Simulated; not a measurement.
Reactions of `BB(C)OC`.

Program: an electronic-structure code. Geometries: PBE0-D4/def2-TZVP. ΔE: electronic, gas phase. CCSD(T)/CBS is the MP2 limit (def2-TZVPP, def2-QZVPP) plus CCSD(T) − MP2 in def2-TZVPP, frozen cores. This one scheme is used for every species. DFT in def2-TZVPP. B3LYP here is the variant with VWN-RPA as its local correlation; programs differ in this. def2 core potentials past Kr. For Cd, I outer-core shells are correlated without core-valence functions, which leaves a few kJ/mol of doubt a bond. Each species was taken in one conformer, which may not be the lowest.

| reaction | CCSD(T)/CBS(def2) (kJ/mol) |
| --- | --- |
| `BB(C)OC` + `[NH2][AlH][OH]` → `B[O][AlH][NH2]` + `CBOC` | -173 |
| `BB(C)OC` + H₂ → `BBC` + CH₃OH | 113 |
| `BB(C)OC` + H₂O → `COB(C)O` + BH₃ | ? |
| `BB(C)OC` + `[CH3][Cd][OH]` → `C[CH2][Cd][OH]` + `BB(C)O` | -33 |
| `BB(C)OC` + H–F → `BB(F)OC` + CH₄ | -143 |
| `BB(C)OC` → `CBCBO` | ? |
| `BB(C)OC` + CH₃OH → `COB(C)OC` + BH₃ | ? |
| `BB(C)OC` + H₂S → `COB(C)S` + BH₃ | -98 |
| `BB(C)OC` + H–F → `BB(C)F` + CH₃OH | 1 |
| `BB(C)OC` + `ClC[SiH](Cl)I` → `BB(C)CCl` + `CO[SiH](Cl)I` | 17 |

Problem. Fill in the missing values. (Estimate.)

Solution. The calculation gave: `BB(C)OC` + H₂O → `COB(C)O` + BH₃: -151.3 kJ/mol; `BB(C)OC` → `CBCBO`: -146.9 kJ/mol; `BB(C)OC` + CH₃OH → `COB(C)OC` + BH₃: -157.3 kJ/mol.

Largest T1 diagnostic: 0.014, for `[CH3][Cd][OH]`.

Wall times of runs on species here (2 to 15 atoms): PBE0-D4/def2-TZVPP single point (24 runs), 0.05 to 8.5 s each on 2 to 4 threads, plus one NVIDIA H100 GPU for one of the runs; PBE0-D4/def2-TZVP vibrational analysis (21 runs), 0.15 s to 4.9 min each on 2 to 4 threads. They ran on various AMD EPYC, Arm Neoverse and Intel Xeon processors (where recorded). Some hosts and some GPUs were shared, so the times are rough. The program was a development build.
